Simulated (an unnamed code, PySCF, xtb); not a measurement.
Energy difference R1 + R2 → P1, each structure at its B3LYP-D3(BJ)/def2-TZVP stationary point, reached from a drawn start (curvature not checked).
P1, H6O4Si (SMILES O.O[SiH](O)O) (charge 0, multiplicity 1):
```xyz
11

O      0.71465    -0.61713    -0.73853
Si     0.03570    -0.84835     0.76760
O     -0.56450     0.59595     1.19615
O     -1.10285    -2.02555     0.73138
H      0.96465    -1.40127    -1.23430
H      1.04986    -1.34426     1.70551
H     -0.45811     1.32699     0.55797
H     -1.98329    -1.79242     0.42390
O      0.07800     2.10899    -1.05293
H      0.46483     1.25282    -1.30346
H      0.80106     2.74413    -1.05327
```
R1, H4O3Si (SMILES O[SiH](O)O) (charge 0, multiplicity 1):
```xyz
8

O      0.4279    -0.0781    -1.5190
Si     0.1561     0.0585     0.0881
O     -1.0608     1.1257     0.3239
O     -0.3073    -1.3997     0.6664
H      1.0287    -0.7573    -1.8346
H      1.3796     0.5168     0.7771
H     -0.9997     1.9981    -0.0722
H     -0.6245    -1.4639     1.5703
```
R2, H2O (SMILES O) (charge 0, multiplicity 1, Z-matrix in Å and degrees):
```
O
H 1 0.9627
H 1 0.9627 2 105.24
```

P less R. No zero-point or thermal terms. One arrangement of each flexible species, with no search for the lowest. No counterpoise correction.

Correlated levels freeze the cores. CBS: X⁻³ extrapolation of the correlation energy, Hartree–Fock from the larger set.

Programs: unnamed code (Gaussian orbitals); PySCF for the D3/D4 terms; xtb for the GFN methods. No computed number here is a measurement.

```tsv
level	reaction energy (kJ/mol)
GFN1-xTB	-16.9
HF/aug-cc-pV(T+d)Z	-22.6
revPBE-D3(BJ)/def2-TZVPPD	-38.5
PBE0-D4/def2-TZVPPD	-43.5
BHLYP-D3(BJ)/def2-TZVPPD	-43.3
wB97X-V/def2-TZVPPD	-41.7
wB97M-V/def2-TZVPPD	-42.4
MP2/CBS(aug-cc-pV(T+d)Z, aug-cc-pV(Q+d)Z)	-42.4
SCS-MP2/aug-cc-pV(D+d)Z	___
```

What belongs in the gaps?


- SCS-MP2/aug-cc-pV(D+d)Z, reaction energy (kJ/mol): -41.4

The unnamed code is an electronic-structure program.
